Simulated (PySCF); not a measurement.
Cost of one run: geometry optimisation, `[SnH3][n]1cccn1`.

Method: PBE0-D3(BJ)/def2-SVP geometry optimisation, gas phase, def2 core potentials past Kr (PySCF 2.14.0). Work: geometry optimisation from a GFN2-xTB start shaken at random, density fitting. A driver script takes a list of jobs; this job's settings line and coordinates (Å) are shown.

Input:
```
{"job": {"xc": "PBE0", "basis": "def2-SVP", "d3": "d3bj", "grid": 1, "maxiter": 30, "shake": 0.01, "kind": "geom"}, "charge": 0, "multiplicity": 1}
Sn     2.241640     0.049810    -0.252440
N      0.200530     0.044710     0.004390
C     -0.662280    -0.007150     1.041930
C     -1.885220    -0.073740     0.548900
C     -1.750540    -0.068990    -0.847280
N     -0.476750     0.016660    -1.152330
H      2.373800     0.879130    -1.680060
H      2.738610    -1.498590    -0.342530
H      2.871740     0.839280     1.090910
H     -0.277710     0.011490     2.068190
H     -2.845410    -0.125760     1.110590
H     -2.488710    -0.095120    -1.599300
```

Hardware: Arm Neoverse V1, one thread, no GPU, shared host with 32 logical CPUs at a one-minute load of 19. PySCF's memory limit was set to 2320 MB.

Task: How large is the basis?

Result: 126 functions.

Task: How long does the run take?

Result: About 2.1 min. The run took 16 energy-and-gradient evaluations and 110 SCF cycles, 7.9 s an evaluation on average.

Task: Estimate the peak memory.

Result: About 0.54 GiB. Peak memory is the resident size of the whole Python process, interpreter and libraries included.

Task: At this speed, how long would 1000 such jobs take on 16 cores, one job a core?

Result: 1000/16 gives 63 rounds of 2.1 min, about 2.2 h of wall time and 35 core-hours, if the jobs don't slow each other.

The output:
```
step   0  E = -441.25631589  max force = 0.088654
step   1  E = -441.26434765  max force = 0.014774
step   2  E = -441.26583443  max force = 0.006084
step   3  E = -441.26569679  max force = 0.007948
step   4  E = -441.26601410  max force = 0.002032
step   5  E = -441.26604294  max force = 0.001893
step   6  E = -441.26609181  max force = 0.001046
step   7  E = -441.26614398  max force = 0.000719
step   8  E = -441.26621022  max force = 0.001091
step   9  E = -441.26630184  max force = 0.000853
step  10  E = -441.26640838  max force = 0.000816
step  11  E = -441.26648674  max force = 0.000791
step  12  E = -441.26650024  max force = 0.001416
step  13  E = -441.26651506  max force = 0.000925
step  14  E = -441.26653376  max force = 0.000351
step  15  E = -441.26653699  max force = 0.000157
optimisation converged
```

Energies in Eh; «max force» is the largest Cartesian gradient component in Eh/bohr.

Times come from a shared host and carry two figures at best.

The run converged: final energy -441.26654 Eh after 15 steps; dipole 2.63 D.
